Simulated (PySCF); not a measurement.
A PySCF script (with the pyscf-properties extension) for the NMR shieldings of `InChI=1S/C4H5BBrCl/c6-5-3-1-2-4-7/h5H,2,4H2`, on a GFN2-xTB geometry:

```python
import basis_set_exchange as bse
import numpy as np
from pyscf import gto, dft
from pyscf.prop import nmr

atoms = """
Cl    3.411261    0.711913    0.942182
C     1.819406   -0.051947    0.663104
C     0.872965    0.938939   -0.008909
C    -0.418465    0.340524   -0.251032
C    -1.502317   -0.154594   -0.462176
B    -2.829292   -0.796264   -0.707355
Br   -3.114055   -2.556694   -0.139166
H     1.987813   -0.925847    0.033736
H     1.438710   -0.366530    1.634793
H     0.743238    1.820735    0.625473
H     1.294686    1.268891   -0.962902
H    -3.702751   -0.229811   -1.246410
"""
names = dict.fromkeys(["Cl", "C", "B", "Br", "H"], "pcSseg-1")
basis = {el: gto.basis.parse(bse.get_basis(n, elements=[el], fmt="nwchem")) for el, n in names.items()}
mol = gto.M(atom=atoms, basis=basis, charge=0, verbose=0)
mf = dft.RKS(mol, xc="PBE0")
mf.grids.level = 2
mf.grids.alignment = dft.numint.BLKSIZE   # the property module wants whole blocks of grid points
mf.conv_tol = 1e-9
mf.kernel()

calc = nmr.RKS(mf)   # GIAO
C = mf.mo_coeff
Co = C[:, mf.mo_occ > 0]
resp = mf.gen_response(singlet=True, hermi=2)
def vind(x):   # induced exchange potential for any number of trial vectors
    d = np.einsum("pi,xij,qj->xpq", C, 2 * x.reshape(-1, C.shape[1], Co.shape[1]), Co, optimize=True)
    return np.einsum("xpq,pi,qj->xij", resp(d - d.transpose(0, 2, 1)), C, Co, optimize=True).ravel()
mo1, _ = nmr.rhf.solve_mo1(calc, with_cphf=vind)
sigma = calc.kernel(mo1)
for i, s in enumerate(sigma):   # ppm
    print("%2d %-2s %9.2f" % (i, mol.atom_pure_symbol(i), np.trace(s) / 3))
```

Problem. What are the results?

Solution. 
```
 0 Cl    846.14
 1 C     138.90
 2 C     158.57
 3 C      47.11
 4 C      86.21
 5 B      41.70
 6 Br   1984.11
 7 H      27.99
 8 H      27.98
 9 H      28.69
10 H      28.69
11 H      25.11
```

These numbers come from an equivalent density-fitted implementation of the same equations, which agrees with the script to about 0.01 ppm for H and up to a few tenths of a ppm for heavy atoms, so last digits may differ.

Relativistic effects, spin–orbit coupling among them, are left out; they matter for Br and for the light atoms bonded to it.

Size and cost of the density-fitted run: 175 basis functions, 18 s wall time on 1 thread of an Arm Neoverse V2, shared host; peak memory 0.77 GiB.
